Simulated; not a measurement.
Consider the formal exchange of groups at a C–C bond: `F/C(Cl)=C\C(F)F` + `FC1OC1(F)F` → `FC(F)C1(F)OC1(F)F` + `C=C(F)Cl`.

Gas-phase electronic energies from the program, PBE0-D4/def2-TZVP geometries. CBS: MP2 limit from def2 TZ/QZ plus the TZ coupled-cluster correction, frozen cores. DFT in def2-TZVPP. Each species was taken in one conformer, which may not be the lowest.

| level | ΔE (kJ/mol) |
| --- | --- |
| CAM-B3LYP | 10.7 |
| MP2/def2-QZVPP | 10.5 |

**Question.** What does CCSD(T)/CBS give? (An estimate is asked.)

**Answer.** The calculation gave: +8.5 kJ/mol. The listed levels differ from it by 2.2, 2.0 kJ/mol.

Largest T1 diagnostic among the species: 0.013.

At CCSD(T), def2-SVP lies −3.3 kJ/mol from the extrapolated value and def2-TZVPP −0.8 kJ/mol. From BLYP to BHLYP (50 % exact exchange), in def2-TZVPP and without D4, ΔE moves by −3.6 kJ/mol. Leaving LDA and LC-ωPBE aside and taking each functional with its dispersion term where it has one, the values, not all of them listed here, spread over 5.0 kJ/mol, from ωB97M-V to BLYP-D4.

CCSD(T)/CBS has its own doubt, a few kJ/mol and more with outer-core shells, so smaller differences from it don't rank the levels.

Wall times of runs on species here (6 to 10 atoms): LC-wPBE/def2-TZVPP single point, 1.4 s on one NVIDIA H100 GPU, with 3 threads; PBE0-D4/def2-TZVP vibrational analysis (4 runs), 53 s to 2.5 min each on 2 to 4 threads, plus one NVIDIA H100 GPU for one of the runs. The processor wasn't recorded. Some GPUs were shared with other jobs. The program was a development build.
